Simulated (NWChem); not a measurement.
Molecule: BPH6; SMILES of its parts B.P

```xyz
8

B      0.0000     0.0000    -1.3637
H      0.7627     0.9071    -1.6541
H      0.4043    -1.1141    -1.6541
H     -1.1670     0.2069    -1.6541
P      0.0000     0.0000     0.5579
H      1.2305    -0.2182     1.2255
H     -0.8042    -0.9566     1.2255
H     -0.4263     1.1748     1.2255
```
Atoms are numbered in this order, from 1.

Coordinates come from a PBE0/def2-SVP optimisation.

### Question
Give the principal values of the shielding tensors (ppm) of B1, P5 from BHandHLYP/pcSseg-1, GIAO (NWChem), with their diamagnetic and paramagnetic parts as GIAO splits them.

### Answer
```json
[
 {"atom": "B1", "σ11": "150.9", "σ22": "151.2", "σ33": "151.2", "isotropic": "151.1", "diamagnetic": "189.7", "paramagnetic": "-38.6"},
 {"atom": "P5", "σ11": "420.3", "σ22": "420.3", "σ33": "519.7", "isotropic": "453.5", "diamagnetic": "966.8", "paramagnetic": "-513.4"}
]
```
